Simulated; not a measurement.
Reaction (redistribution): `C=C[C](=C)[AlH2]` + `[SiH3]B([SiH3])[SiH3]` → `[AlH2][B]([SiH3])[SiH3]` + `C=CC(=C)[SiH3]`

Gas-phase electronic energies from the program, PBE0-D4/def2-TZVP geometries. CCSD(T)/CBS adds triple-zeta CCSD(T) − MP2 to the extrapolated MP2 energy (def2 sets, frozen cores). Functionals use def2-TZVPP. B3LYP here is the variant with VWN-RPA as its local correlation; programs differ in this. Each species was taken in one conformer, which may not be the lowest.

`C=C[C](=C)[AlH2]`:

```xyz
12

C     0.256   -1.297   -1.551
C     0.479   -0.060   -1.109
C     0.067    0.454    0.193
C     0.352    1.727    0.520
Al   -0.890   -0.548    1.567
H    -0.267   -2.033   -0.948
H     0.590   -1.615   -2.532
H     1.011    0.638   -1.758
H     0.884    2.393   -0.160
H     0.066    2.156    1.476
H    -1.326   -2.066    1.403
H    -1.223    0.251    2.898
```

`[SiH3]B([SiH3])[SiH3]`:

Cartesian coordinates in Å:
```
Si -1.063 -1.569 -0.679
B 0.023 -0.010 -0.056
Si 1.966 -0.180 0.384
Si -0.884 1.747 0.239
H -2.260 -1.176 -1.472
H -0.303 -2.598 -1.439
H -1.544 -2.191 0.593
H 2.712 1.105 0.283
H 1.965 -0.592 1.822
H 2.697 -1.218 -0.393
H -0.244 2.606 1.272
H -0.726 2.425 -1.086
H -2.341 1.649 0.532
```

`[AlH2][B]([SiH3])[SiH3]`:

```xyz
12

Al   -0.094    1.679    1.568
B    -0.009    0.151    0.140
Si   -1.318    0.004   -1.360
Si    1.389   -1.275    0.172
H     0.791    2.990    1.392
H    -1.042    1.535    2.838
H    -0.797   -0.686   -2.574
H    -1.961    1.277   -1.791
H    -2.382   -0.862   -0.760
H     1.976   -1.581    1.506
H     2.468   -0.671   -0.672
H     0.978   -2.560   -0.460
```

`C=CC(=C)[SiH3]`:

Cartesian coordinates in Å:
```
C -1.957 -0.511 -0.302
C -0.755 -1.042 -0.084
C 0.480 -0.287 0.089
C 1.636 -0.928 0.303
Si 0.481 1.586 0.019
H -2.835 -1.133 -0.422
H -2.109 0.562 -0.368
H -0.661 -2.126 -0.027
H 2.574 -0.400 0.436
H 1.679 -2.014 0.351
H 1.875 2.056 0.223
H -0.016 2.074 -1.295
H -0.393 2.163 1.076
```

```
             level  ΔE (kcal/mol)  difference from CCSD(T)/CBS
            PBE-D4            1.4                          0.1
         r2SCAN-D4            1.4                          0.1
           PBE0-D4            1.4                          0.1
          B3LYP-D4            1.8                          0.5
               PBE            1.5                          0.2
            r2SCAN            1.4                          0.1
              PBE0            1.4                          0.1
             B3LYP            1.9                          0.6
     HF/def2-TZVPP            1.5                          0.2
    MP2/def2-TZVPP            1.6                          0.3
SCS-MP2/def2-TZVPP            1.5                          0.2
   CCSD/def2-TZVPP            1.4                          0.1
     HF/def2-QZVPP            1.4                          0.1
    MP2/def2-QZVPP            1.5                          0.2
     MP2/CBS(def2)            1.5                          0.2
    CCSD/CBS(def2)            1.2                         -0.1
       CCSD(T)/CBS            1.3                            0
```

Largest T1 diagnostic among the species: 0.015.

CCSD(T)/CBS has its own doubt, a few kJ/mol and more with outer-core shells, so smaller differences from it don't rank the levels.

Wall-clock times of runs on species here (12 to 13 atoms): PBE-D4/def2-TZVPP single point (4 runs), 2.4 to 2.8 s each; PBE0-D4/def2-TZVPP single point (4 runs), 2.4 to 3.4 s each; B3LYP-D4/def2-TZVPP single point (4 runs), 4.2 to 5.5 s each; MP2/def2-QZVPP single point (4 runs), 20 to 26 s each; CCSD(T)/def2-TZVPP single point (4 runs), 75 s to 2.7 min each; PBE0-D4/def2-TZVP vibrational analysis (2 runs), 2.3 to 2.7 min each. They ran on 4 threads of various Arm Neoverse and Intel Xeon processors. The hosts were shared with other jobs. The program was a development build.
